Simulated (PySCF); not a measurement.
C2H9ClSi3, SMILES C1[SiH2][Si@@H]([Si@@H]1C)Cl.

Coordinates come from a r2SCAN-D4/def2-SVP optimisation. The structure was generated by enumeration; whether it is a known compound was not checked.

Two levels are set side by side: TDA-PBE/def2-SVPD (PySCF) and TDA-CAM-B3LYP/def2-SVPD (PySCF). Vertical, same geometry. The lowest singlet is HOMO→LUMO 97 % with PBE and HOMO→LUMO 96 % with the other functional; states are paired by order. Differences are taken from unrounded values.

```
quantity                               TDA-PBE
-------------------------------------  -------
lowest singlet excitation (eV)            4.46
lowest triplet excitation (TDA) (eV)      3.91
first bright state (f over 0.05) (eV)     5.28
its oscillator strength                   0.08
```

Problem. These are the TDA-PBE values. What does TDA-CAM-B3LYP give? (Estimate from the structure and the level; the computed values follow.)

Solution. 
```csv
quantity,TDA-CAM-B3LYP,TDA-PBE minus TDA-CAM-B3LYP
lowest singlet excitation (eV),4.96,-0.50
lowest triplet excitation (TDA) (eV),4.36,-0.45
first bright state (f over 0.05) (eV),5.97,-0.69
its oscillator strength,0.13,-0.05
```

A lower first singlet is the usual sign of a functional without exact exchange. Differences between two approximate levels are no errors against the true value.

Rough cost on one machine, each run with all the roots and properties that it gave: TDA-CAM-B3LYP against TDA-PBE about 4 times.
